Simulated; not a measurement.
Born–Oppenheimer molecular dynamics of ClGe$_{2}$H$_{7}$ (10 atoms, charge 0, multiplicity 1). It starts at the highest image of a converged band. Of that band: A structure lower than the first end lies on the path between it and the top, so the climb from that side starts below the end, which may itself be a saddle point or a shallow side well. Neighbouring images differ by up to 1.4 eV, so the band resolves the path poorly. A vibrational analysis at the climbing image gives one clearly imaginary mode, 881i cm⁻¹: a first-order saddle point.

The calculation used RKS PBE-D4/def2-mTZVP.

```json
{
  "ensemble": "NVE (velocity Verlet)",
  "time step": "0.5 fs",
  "steps asked": "200",
  "starting velocities drawn for": "300 K",
  "seed": "9517"
}
```

First frame:

```xyz
10
Properties=species:S:1:pos:R:3
Ge -0.005 0.178 -0.050
H 0.233 0.007 1.826
H 1.302 -0.355 -0.670
Ge -1.304 2.038 -0.930
H -2.449 1.470 -1.815
H -1.902 2.782 0.280
H -0.354 2.933 -1.747
H -0.905 -1.070 0.269
Cl 1.497 2.209 0.979
H 0.698 0.743 1.749
```

(1) How far do the bonds stretch over the last three quarters of this one trajectory? (Pairs bonded in most of those frames.)

Results:

(1) 
```
   bond  mean (Å)  spread (Å)  shortest  longest
 Ge1–H2     1.605       0.124      1.40     1.77
 Ge1–H3     1.555       0.041      1.49     1.62
Ge1–Ge4     2.466       0.011      2.44     2.48
 Ge1–H8     1.562       0.032      1.51     1.61
 Ge4–H5     1.554       0.030      1.51     1.60
 Ge4–H6     1.551       0.031      1.51     1.61
 Ge4–H7     1.555       0.033      1.50     1.61
Cl9–H10     1.336       0.094      1.19     1.49
```

Mean temperature of the second half: 1199 K. The conserved energy stayed within 0.39 meV per atom of its start (net change -0.0073 meV per atom), so the integration is sound. The kinetic energy rose, since the run started high on the potential surface and went downhill. It ends in pieces (ClH + Ge2H6), so much of that is their flight and rotation, not heat. A run of 0.1 ps of so small a system gives no equilibrium averages. The orbitals stay closed-shell, which can raise the energy where a bond breaks towards radicals; this wasn't checked here.

Run time: 4.5 min on 4 threads of Arm Neoverse V1, on a shared host, peak memory 0.18 GiB.
